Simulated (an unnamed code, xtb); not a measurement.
PBE against PBE0 for [SbI2]+, multiplicity 1. Each level is taken at its own relaxed geometries (xtb for GFN2-xTB; the unnamed code for the rest; where no basis is named, def2-TZVP with def2 ECPs; correlated levels with the program's default frozen cores; DFT functionals carry a dispersion term only where D3 is named).

The structure compared is the lowest at PBE0 among those that both levels reach and that pass the checks made (modes over 15 cm⁻¹, clear bonding, no singlet with degenerate open orbitals and, where defined, T1 under 0.022 for singlets or 0.03 for open shells and <S²> within 0.1 of the pure value). Its geometry at PBE:

```xyz
3

Sb     0.9106     0.4915     0.3200
I     -0.8079     1.2975    -1.5269
I     -0.1027    -1.7890     1.2069
```
Charge +1, spin multiplicity 1.

| quantity | GFN2-xTB | PBE | PBE0 | MP2 |
|---|---|---|---|---|
| lost Sb–I; formed I–I (bonds: 1 I–I, 1 I–Sb) (Cs) above [I][Sb+][I] (C2v) (kcal/mol) | 45.7 | 50.0 | ? | - |
| mean I–Sb bond (Å) | 2.674 | 2.648 | ? | 2.593 |
| highest mode (cm⁻¹) | 240 | 223 | ? | 249 |
| harmonic zero-point energy (kcal/mol) | 0.77 | 0.72 | ? | 0.80 |

**Question.** Estimate the withheld PBE0 values from the levels shown.

**Answer.** 
- lost Sb–I; formed I–I (bonds: 1 I–I, 1 I–Sb) (Cs) above [I][Sb+][I] (C2v) (kcal/mol), PBE0: 56.6
- mean I–Sb bond (Å), PBE0: 2.614
- highest mode (cm⁻¹), PBE0: 238
- harmonic zero-point energy (kcal/mol), PBE0: 0.77

PBE − PBE0: lost Sb–I; formed I–I (bonds: 1 I–I, 1 I–Sb) (Cs) above [I][Sb+][I] (C2v) (kcal/mol) -6.6; mean I–Sb bond (Å) +0.034; highest mode (cm⁻¹) -15; harmonic zero-point energy (kcal/mol) -0.05.

A dash: that level gave no like point that passes the checks.

Energy differences are electronic, without zero-point terms. The ab initio and DFT runs are restricted. MP2 started from a stationary point reached with PBE0/def2-TZVP with def2 ECPs. Only some starts were tried; other isomers or loose complexes may lie lower. Modes are matched by rank, not by symmetry. 

PBE0 is itself an approximate functional, so these are differences between two approximations. Differences are taken before rounding.
Bonds are judged by distance (1.2 times the sum of covalent radii, 1.32 for bridging hydrogen, 1.5 where pieces are held stiffly; atoms across a flat four-ring of two O, N, S or halogen bridges, and doubly bridged s-block atoms, are not joined).
